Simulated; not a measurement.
**Cost against result**

Saddle point of CH₈BNO, closed shell (CH₆BN ([BH2][NH][CH3]) + H₂O → CH₅N ([CH3][NH2]) + BH₃O ([BH2][OH]) (still joined by a long B–N bond); bonds formed: B1–O7, N2–H6; bonds broken: H6–O7; bonds weakened to dative contacts: B1–N2), PBE0-D4/def2-TZVP structure:

```xyz
12
angstrom
B -0.1120 1.1628 -0.1106
N 0.0129 -0.1919 0.6358
C -0.6610 -1.3728 0.1234
H -0.3576 2.1033 0.5958
H -0.7122 1.0828 -1.1546
H 1.2634 0.1933 0.1227
O 1.4901 1.1709 -0.4194
H -0.0878 -0.1197 1.6390
H -0.4672 -1.4628 -0.9470
H -0.2938 -2.2790 0.6124
H -1.7469 -1.3238 0.2568
H 1.6722 1.0370 -1.3540
```

Barriers are electronic and count from the start structure reached by relaxing down the imaginary mode.

Program: an electronic-structure code. Basis: as named in each row. Cores are frozen in the correlated methods. B3LYP uses VWN-RPA correlation. Extrapolation: Hartree–Fock as exp(−7.88 √X), correlation as X^−2.97.

Times are rough, for one single point on 4 threads of a shared host (Intel Xeon).

The estimate by CCSD(T) at an estimated basis limit (MP2 extrapolated from triple and quadruple zeta, plus CCSD(T) − MP2 in triple zeta) is 0.791 eV.

```json
{"method": "HF", "basis": "STO-3G", "time (s)": "under 1", "barrier (eV)": "-0.141", "method less estimate": "-0.933"}
{"method": "PBE-D4", "basis": "STO-3G", "time (s)": "under 1", "barrier (eV)": "-1.485", "method less estimate": "-2.277"}
{"method": "SPW92", "basis": "def2-SVP", "time (s)": "under 1", "barrier (eV)": "-0.248", "method less estimate": "-1.039"}
{"method": "B3LYP-D4", "basis": "6-31G", "time (s)": "1", "barrier (eV)": "0.499", "method less estimate": "-0.292"}
{"method": "PBE-D4", "basis": "def2-SVP", "time (s)": "1", "barrier (eV)": "0.189", "method less estimate": "-0.602"}
{"method": "PBE0-D4", "basis": "def2-SVP", "time (s)": "2", "barrier (eV)": "0.321", "method less estimate": "-0.470"}
{"method": "SPW92", "basis": "def2-TZVPP", "time (s)": "3", "barrier (eV)": "0.141", "method less estimate": "-0.650"}
{"method": "PBE-D4", "basis": "def2-TZVPP", "time (s)": "3", "barrier (eV)": "0.534", "method less estimate": "-0.257"}
{"method": "BLYP-D4", "basis": "def2-TZVPP", "time (s)": "4", "barrier (eV)": "0.761", "method less estimate": "-0.031"}
{"method": "B3LYP-D4", "basis": "def2-TZVPP", "time (s)": "4", "barrier (eV)": "0.795", "method less estimate": "0.004"}
{"method": "BHLYP-D4", "basis": "def2-TZVPP", "time (s)": "4", "barrier (eV)": "0.894", "method less estimate": "0.103"}
{"method": "wB97M-V", "basis": "def2-SVP", "time (s)": "4", "barrier (eV)": "0.376", "method less estimate": "-0.415"}
{"method": "CAM-B3LYP-D4", "basis": "def2-TZVPP", "time (s)": "4", "barrier (eV)": "0.742", "method less estimate": "-0.049"}
{"method": "PBE0-D4", "basis": "def2-TZVPP", "time (s)": "4", "barrier (eV)": "0.608", "method less estimate": "-0.184"}
{"method": "r2SCAN-D4", "basis": "def2-TZVPP", "time (s)": "5", "barrier (eV)": "0.607", "method less estimate": "-0.185"}
{"method": "r2SCAN0-D4", "basis": "def2-TZVPP", "time (s)": "6", "barrier (eV)": "0.655", "method less estimate": "-0.137"}
{"method": "CCSD(T)", "basis": "def2-SVP", "time (s)": "6", "barrier (eV)": "0.602", "method less estimate": "-0.190"}
{"method": "RPA on PBE", "basis": "def2-TZVPP", "time (s)": "7", "barrier (eV)": "0.741", "method less estimate": "-0.051"}
{"method": "B2PLYP", "basis": "def2-TZVPP", "time (s)": "8", "barrier (eV)": "0.792", "method less estimate": "0.000"}
{"method": "PBE-QIDH", "basis": "def2-TZVPP", "time (s)": "8", "barrier (eV)": "0.648", "method less estimate": "-0.143"}
{"method": "wB97M-V", "basis": "def2-TZVPP", "time (s)": "9", "barrier (eV)": "0.709", "method less estimate": "-0.083"}
{"method": "wB97X-V", "basis": "def2-TZVPP", "time (s)": "10", "barrier (eV)": "0.702", "method less estimate": "-0.090"}
{"method": "B97M-V", "basis": "def2-TZVPP", "time (s)": "11", "barrier (eV)": "0.769", "method less estimate": "-0.023"}
{"method": "MP2", "basis": "def2-QZVPP", "time (s)": "35", "barrier (eV)": "0.708", "method less estimate": "-0.083"}
{"method": "CCSD(T)", "basis": "def2-TZVPP", "time (s)": "100", "barrier (eV)": "0.745", "method less estimate": "-0.047"}
```

All methods are single points on the PBE0-D4 structures; a negative value means that the method puts the saddle structure below the start.

The T1 diagnostic stays at or below 0.012.

The step is the kind of ligand exchange by which a precursor binds to a hydroxyl group, or is hydrolysed, in atomic layer deposition of oxides.

Labels in which every atom is bracketed show which atoms are joined, not bond orders.
